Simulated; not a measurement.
Species: the nickel ion Ni+. Configuration: [Ar] 3d8 4f1 (not the ground configuration). Calculated with a radial shooting solver on a logarithmic mesh with Libxc functionals: scalar-relativistic Kohn-Sham, exchange-only LDA, spin-polarised, spherical densities, finite nucleus; open shells are filled with parallel spins first; Fermi nuclear charge, rms radius 3.7757 fm.

Normalised radial functions P(r) = r R(r), r in bohr:

r	3d up
0.003875	0.0000
0.005252	0.0000
0.007175	0.0001
0.009723	0.0002
0.01318	0.0005
0.018	0.0011
0.0244	0.0027
0.03333	0.0062
0.04517	0.0139
0.06122	0.0302
0.08364	0.0638
0.1134	0.1256
0.1549	0.2346
0.2099	0.3964
0.2844	0.6058
0.3886	0.8263
0.5267	0.9713
0.7138	0.9817
0.9751	0.8497
1.322	0.6372
1.805	0.4008
2.447	0.2058
3.316	0.0787
4.53	0.0195
6.14	0.0029
8.321	0.0002
11.37	0.0000
15.41	0.0000
21.05	0.0000
28.52	0.0000

3d up: eigenvalue -24.743 eV, 0 radial nodes, <r> = 0.966 bohr, 90 % of the charge inside 1.68 bohr.

The run behind this took 0.24 s of wall time on one thread (processor not recorded).
